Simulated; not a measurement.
Problem. Valence configurations of U II (all share [Rn]). Method: non-relativistic Kohn-Sham, BLYP, spin-polarised, spherical densities, point nucleus; open shells are filled with parallel spins first (spin-orbit coupling, left out, can overturn this in heavy ions); relativity is left out, which matters for an element this heavy; computed with a radial shooting solver on a logarithmic mesh with Libxc functionals. Order these by energy: 5f2 7s2 7p1; 5f3 7s2; 5f3 7p2; 5f3 6d1 7s1; 5f2 6d0.5 7s2 7p0.5; 5f2 6d1 7s2; 5f3 7s1 7p1; 5f2.5 6d0.5 7s2; 5f3 7s1.5 7p0.5; 5f4 7s1.

Solution. From the lowest, in eV above it: 5f4 7s1 0.000; 5f3 6d1 7s1 5.367; 5f3 7s2 7.289; 5f3 7s1.5 7p0.5 8.529; 5f3 7s1 7p1 9.585; 5f2.5 6d0.5 7s2 11.408; 5f3 7p2 12.461; 5f2 6d1 7s2 16.181; 5f2 6d0.5 7s2 7p0.5 19.154; 5f2 7s2 7p1 22.385. NIST lists [Rn] 5f3 7s2 as the ground configuration; this level of theory puts 5f4 7s1 lower, by 7.289 eV. The energies are those of spherical high-spin densities, not of single terms. Relativity is left out, which favours d and f over s occupation in heavy atoms.

Cost: 10 timed runs behind this needed 0.33 to 0.38 s of wall time each (median 0.36 s), on one thread (processor not recorded).
